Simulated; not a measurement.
An input meant for Al₃N₃H₁₂, a cluster cut from zinc blende AlN (hydrogen-capped) (charge 0, singlet).

```yaml
crystal:
  periodic: [false, false, false]
  atoms:
    - {symbol: Al, position_ang: [-0.681447, -0.679683, 1.760968]}
    - {symbol: Al, position_ang: [1.766718, -0.665145, -0.672137]}
    - {symbol: Al, position_ang: [-0.661403, 1.767761, -0.672943]}
    - {symbol: N, position_ang: [-1.601878, 0.591994, 0.584517]}
    - {symbol: N, position_ang: [0.565806, 0.564107, -1.617073]}
    - {symbol: N, position_ang: [0.588434, -1.603038, 0.584894]}
    - {symbol: H, position_ang: [-1.773059, -1.769028, 2.197726]}
    - {symbol: H, position_ang: [0.148376, 0.148679, 2.838511]}
    - {symbol: H, position_ang: [2.251588, -1.752502, -1.745161]}
    - {symbol: H, position_ang: [2.807156, 0.199901, 0.167258]}
    - {symbol: H, position_ang: [-1.747757, 2.254063, -1.746342]}
    - {symbol: H, position_ang: [0.205083, 2.807068, 0.166348]}
    - {symbol: H, position_ang: [-2.372778, 0.117631, 0.101236]}
    - {symbol: H, position_ang: [-2.087491, 1.232855, 1.225489]}
    - {symbol: H, position_ang: [0.061844, 0.060939, -2.355818]}
    - {symbol: H, position_ang: [1.190505, 1.187432, -2.144842]}
    - {symbol: H, position_ang: [0.112421, -2.372750, 0.101399]}
    - {symbol: H, position_ang: [1.227891, -2.090264, 1.225979]}
basis:
  gaussian: {orbitals: def2-SVPD}
magnetization: {spin_polarized: true, initial_magnetization: 8}
hamiltonian: {xc: {name: revPBE0}}
scf: {omitted_lower_state_checks: [starts]}
output: {forces: true}
```

```sh
$ dft run in.yaml --threads 4 --pin off --events-out ev --progress --plain --max-ram 4787MiB
```

It prints (some lines left out):

```
Functional definition: revPBE0
2028 factors; their error is unknown
mean field evaluation 1: about -24404.2782 eV, gradient 5.9e1 eV
mean field evaluation 2: about -24317.7413 eV, gradient 1.2e2 eV
mean field evaluation 4: about -24402.8429 eV, gradient 4.0e1 eV
mean field evaluation 8: about -24420.4440 eV, gradient 9.4e-1 eV
mean field evaluation 16: about -24420.5437 eV, gradient 9.5e-2 eV
mean field evaluation 32: about -24420.6998 eV, gradient 3.3e-4 eV
mean field -24420.69976024 eV, -897.4441632440 hartree, gradient 1.6e-5 eV, S^2 20.023531; 0 other end points of the search recorded, 0 dependent functions left out
reference -24420.69984158 eV, -897.4441662331 hartree; 40, 32 occupied and 188, 196 virtual orbitals, 2028 factors
Total energy: -24420.69984158 eV, -897.4441662331 hartree
Atom 0 at    -0.681447    -0.679683     1.760968 Å, force     0.558550     0.557371    -1.529430 eV/Å
Atom 1 at     1.766718    -0.665145    -0.672137 Å, force    -2.294943     0.920678     0.652976 eV/Å
Atom 2 at    -0.661403     1.767761    -0.672943 Å, force     0.917691    -2.296640     0.653620 eV/Å
Atom 3 at    -1.601878     0.591994     0.584517 Å, force     0.345800     0.262562     0.277807 eV/Å
Atom 4 at     0.565806     0.564107    -1.617073 Å, force     0.403788     0.403282     0.343534 eV/Å
Atom 5 at     0.588434    -1.603038     0.584894 Å, force     0.262711     0.345807     0.277900 eV/Å
Atom 6 at    -1.773059    -1.769028     2.197726 Å, force    -2.448182    -2.443415    -0.173731 eV/Å
Atom 7 at     0.148376     0.148679     2.838511 Å, force     2.161743     2.157688     1.379386 eV/Å
Atom 8 at     2.251588    -1.752502    -1.745161 Å, force     1.033484    -0.663344    -0.711162 eV/Å
Atom 9 at     2.807156     0.199901     0.167258 Å, force     1.206108     0.057062     0.112486 eV/Å
Atom 10 at    -1.747757     2.254063    -1.746342 Å, force    -0.661836     1.034379    -0.711603 eV/Å
Atom 11 at     0.205083     2.807068     0.166348 Å, force     0.058666     1.205969     0.112285 eV/Å
Atom 12 at    -2.372778     0.117631     0.101236 Å, force    -0.518112    -0.580859    -0.429898 eV/Å
Atom 13 at    -2.087491     1.232855     1.225489 Å, force    -0.196664     0.124744     0.356824 eV/Å
Atom 14 at     0.061844     0.060939    -2.355818 Å, force    -0.547415    -0.546600    -0.396614 eV/Å
Atom 15 at     1.190505     1.187432    -2.144842 Å, force     0.176036     0.175722    -0.140994 eV/Å
Atom 16 at     0.112421    -2.372750     0.101399 Å, force    -0.582728    -0.517391    -0.431023 eV/Å
Atom 17 at     1.227891    -2.090264     1.225979 Å, force     0.125304    -0.197017     0.357635 eV/Å
Dipole moment:     0.133219     0.133134    -0.403930 e Å
Checks for a lower state left out: starts
```

**Question.** What is wrong with this run?

**Answer.** The spin is set far too high (8 unpaired electrons typed, 0 in the singlet as meant). The run converged. The result belongs to that input, not to the species as meant.

The run behind this (18 atoms in its input) took 24 s of wall time on 4 threads of Arm Neoverse V1. The host was shared with other jobs. The program was a development build.
